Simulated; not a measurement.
Species: Pa. Configuration: [Rn] 5f2 6d1 7s2. Calculated with a radial shooting solver on a logarithmic mesh with Libxc functionals: scalar-relativistic Kohn-Sham, BLYP, spin-unpolarised, spherical densities, finite nucleus; Fermi nuclear charge, rms radius 5.6995 fm.

Normalised radial functions P(r) = r R(r), r in bohr:

```
   r/bohr * 6d, o 7p (the largest magnitude, 0.55, reaches the edge; | marks zero, & curves that meet)
0.0006515                             &
 0.001078                             &
 0.001785                             &
 0.002955                             &
 0.004853                             &
 0.008033                             *o
   0.0133                             *o
  0.02201                             |*o
  0.03644                             | &
  0.06031                             o    *
  0.09984                          o  |    *
   0.1639                            *o
   0.2714                     *       |   o
   0.4492                           o | *
   0.7436                         o   |            *
    1.231                       *     |       o
    2.038  *                          |   o
    3.373    *         o              |
    5.539        o       *            |
    9.169                 o        *  |
    15.18                          o  *
```

6d: eigenvalue -2.202 eV, 3 radial nodes at r = 0.157, 0.422, 1.10 bohr, <r> = 3.36 bohr, 90 % of the charge inside 5.34 bohr. 7p (empty): eigenvalue -1.055 eV, 5 radial nodes at r = 0.0603, 0.172, 0.395, 0.887, 2.27 bohr, <r> = 6.35 bohr, 90 % of the charge inside 9.62 bohr.

Timing: the calculation behind this needed 0.24 s (wall time) on one thread (processor not recorded).
